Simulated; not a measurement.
Series: H-ended pieces of a thicker Si [110] nanowire. Gas-phase values, no solvent. Each species was relaxed from one start; no search for lower structures was made at this level.

All values below come from an electronic-structure code with PBE-D3(BJ)/def2-SVP. All candidates: neutral, multiplicity 1.

| Property | Value |
|---|---|
| HOMO–LUMO gap | 3.07 eV |
| LUMO | -2.66 eV |
| HOMO | -5.74 eV |

**Question.** Say which member has these values.
A. Si58H60 piece of the [110] wire
B. Si38H44 piece of the [110] wire
C. Si48H52 piece of the [110] wire
D. Si26H32 piece of the [110] wire

**Answer.** A, Si58H60 piece of the [110] wire. The others give Si26H32 piece of the [110] wire: 4.03 eV, -2.12 eV, -6.15 eV; Si38H44 piece of the [110] wire: 3.48 eV, -2.42 eV, -5.90 eV; Si48H52 piece of the [110] wire: 3.30 eV, -2.54 eV, -5.84 eV
